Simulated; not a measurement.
Consider the cleavage of the Si–B bond: `OB[SiH2][AlH2]` + `BCO` → `BCO[SiH2][AlH2]` + `BO`.

Program: an electronic-structure code. Geometries: PBE0-D4/def2-TZVP. ΔE: electronic, gas phase. CCSD(T)/CBS is the MP2 limit (def2-TZVPP, def2-QZVPP) plus CCSD(T) − MP2 in def2-TZVPP, frozen cores. This one scheme is used for every species. One conformer a species, not always the lowest. Close contacts that the SMILES don't draw, and that count in the energies: O···B 1.68 Å in `BCO`.

`OB[SiH2][AlH2]`:

```xyz
10

O     0.407    0.745    2.213
B     0.554   -0.288    1.351
Si    0.814    0.093   -0.615
Al   -1.387    0.018   -1.696
H     0.257    0.468    3.122
H     0.471   -1.418    1.764
H     1.657   -0.988   -1.213
H     1.485    1.402   -0.862
H    -2.154   -1.368   -1.843
H    -2.104    1.336   -2.221
```

`BCO`:

Cartesian coordinates in Å:
```
B 0.532 -0.105 -0.714
C -0.416 0.640 0.262
O 0.191 -0.597 0.852
H 1.680 0.214 -0.790
H 0.054 -0.880 -1.494
H -1.498 0.557 0.208
H -0.088 1.481 0.863
H -0.454 -1.311 0.812
```

`BCO[SiH2][AlH2]`:

Z-matrix (Å, degrees):
```
C
O 1 1.415
B 1 1.550 2 117.9
H 1 1.103 2 107.7 3 120.1
H 1 1.107 2 111.5 3 -127.8
Si 2 1.654 1 121.5 3 82.4
H 3 1.197 1 117.6 2 178.1
H 3 1.195 1 122.3 2 -0.8
Al 6 2.473 2 113.0 1 62.4
H 6 1.501 2 110.2 1 -60.2
H 6 1.489 2 105.3 1 -175.2
H 9 1.591 6 120.1 2 167.0
H 9 1.592 6 121.6 2 -13.4
```

`BO`:

Z-matrix (Å, degrees):
```
B
O 1 1.348
H 1 1.196 2 116.8
H 1 1.202 2 120.7 3 -180.0
H 2 0.961 1 113.5 3 180.0
```

```tsv
level	ΔE (kcal/mol)
HF/def2-TZVPP	-31.7
CCSD/CBS(def2)	-21.8
```

(1) What does CCSD(T)/CBS give? (An estimate is asked.)

Largest T1 diagnostic among the species: 0.015.

## Answers

(1) The calculation gave: -20.0 kcal/mol. The listed levels differ from it by -11.7, -1.8 kcal/mol.

In def2-TZVPP, CCSD(T) changes the Hartree–Fock value by +12.8 kcal/mol (the triples alone add +1.9 kcal/mol) and MP2 changes it by +11.9 kcal/mol. The D4 term adds −1.1 kcal/mol with B3LYP and −0.7 kcal/mol with PBE0; it sums over pairs of atoms, weighted by their polarisabilities, and B3LYP, whose exchange is more repulsive, gets the larger term. From PBE to PBE0 (25 % exact exchange), in def2-TZVPP and without D4, ΔE moves by −2.8 kcal/mol.

B3LYP here is the variant with VWN-RPA as its local correlation; programs differ in this.

CCSD(T)/CBS has its own doubt, a few kJ/mol and more with outer-core shells, so smaller differences from it don't rank the levels.

Wall times of runs on species here (5 to 13 atoms): PBE0-D4/def2-TZVPP single point (4 runs), 0.65 to 4.1 s each on 2 to 4 threads; MP2/def2-QZVPP single point (3 runs), 9 to 33 s each on 2 to 4 threads; PBE0-D4/def2-TZVP relaxation (4 runs), 3.9 to 41 s each on 2 to 4 threads; CCSD(T)/def2-TZVPP single point (4 runs), 2.5 s to 3.8 min each on 2 to 4 threads; CCSD(T)/def2-QZVPP single point, 37 s on 2 threads; PBE0-D4/def2-TZVP vibrational analysis (3 runs), 13 to 63 s each on 2 threads. They ran on various AMD EPYC and Arm Neoverse processors (where recorded). Some hosts were shared, so the times are rough. The program was a development build.
